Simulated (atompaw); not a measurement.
# PBEsol PAW (atompaw) dataset for thulium, scalar-relativistic all-electron reference.

| Quantity | Value |
| --- | --- |
| Element | Tm |
| Generator | atompaw 4.2.0.5 |
| Type | PAW |
| Functional | PBEsol |
| Relativity | scalar-relativistic |
| Frozen core | [Kr] 4d10 |
| Valence charge | 23 |
| Reference configuration | 4f13 5s2 5p6 5d0 6s2 6p0 |
| Partial waves | 5s (bound): rc 2.20 bohr; 6s (bound): rc 2.60 bohr; 5p (bound): rc 2.35 bohr; 6p (bound, empty): rc 2.60 bohr; 5d (bound, empty): rc 2.60 bohr; 5d channel at 0.85 Ry: rc 2.30 bohr; 4f (bound): rc 0.80 bohr; 4f channel at 3.75 Ry: rc 0.80 bohr |
| Local potential | bessel scheme, radius 2.30 bohr |
| Core correction | smooth core density matched at 1.70 bohr |
| Augmentation charge | sinc compensation charge, radius 1.90 bohr; PAW radius 2.60 bohr; waves and projectors: custom polynom2 7 10 vanderbiltortho |

**Question.** Is a potential produced?

**Answer.** No. atompaw 4.2.0.5 stopped with "atompaw: The overlap operator has at least one negative eigenvalue!": the overlap operator built from these waves and projectors is not positive definite.

The atompaw run behind this lasted 40 s of wall time on one thread (processor not recorded).
